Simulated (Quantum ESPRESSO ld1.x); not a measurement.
Species: a nucleus of charge 93.8 with 93 electrons. Configuration: [Rn] 5f6 7s1.

All-electron calculation, Dirac Kohn-Sham, relativistic LDA (MacDonald-Vosko exchange, VWN5 correlation), spin-unpolarised, spherical densities, point nucleus; open shells fill j = l - 1/2 first. Program: ld1.x of Quantum ESPRESSO 7.5.

Energy parts (eV):
total: -801121
kinetic: 989332
electron-nucleus: -2077490
Hartree: 298139
exchange-correlation: -11103

Orbitals (lengths in bohr, moments of r in powers of bohr; <r^-3> diverges for s and p1/2):
orbital  occ.  eigenvalue (eV)  <r^-3>
1s1/2       2          -120500       -
2s1/2       2         -22691.3       -
2p1/2       2         -21894.2       -
2p3/2       4         -17742.5   37500
3s1/2       2         -5768.60       -
3p1/2       2         -5407.10       -
3p3/2       4         -4444.15    9386
3d3/2       4         -3878.51    1679
3d5/2       6         -3684.08    1280
4s1/2       2         -1486.64       -
4p1/2       2         -1322.88       -
4p3/2       4         -1068.91    2504
4d3/2       4         -809.746   422.3
4d5/2       6         -763.070   312.9
4f5/2       6         -420.372   78.41
4f7/2       8         -407.946   73.21
5s1/2       2         -334.007       -
5p1/2       2         -269.362       -
5p3/2       4         -207.444   607.3
5d3/2       4         -113.148   85.10
5d5/2       6         -103.923   61.99
5f5/2       6          -6.2887   6.486
5f7/2       0          -5.3295   5.756
6s1/2       2         -52.1173       -
6p1/2       2         -33.6542       -
6p3/2       4         -24.1187   87.87
7s1/2       1          -7.8191       -

The highest occupied level is 5f5/2 at -6.289 eV. Summed over all electrons, <r^2> = 76.75 bohr^2, which gives a Langevin (diamagnetic) susceptibility term of -60.8 x 10^-6 cm^3/mol.

The calculation behind this took 1.5 s of wall time on one thread (processor not recorded).
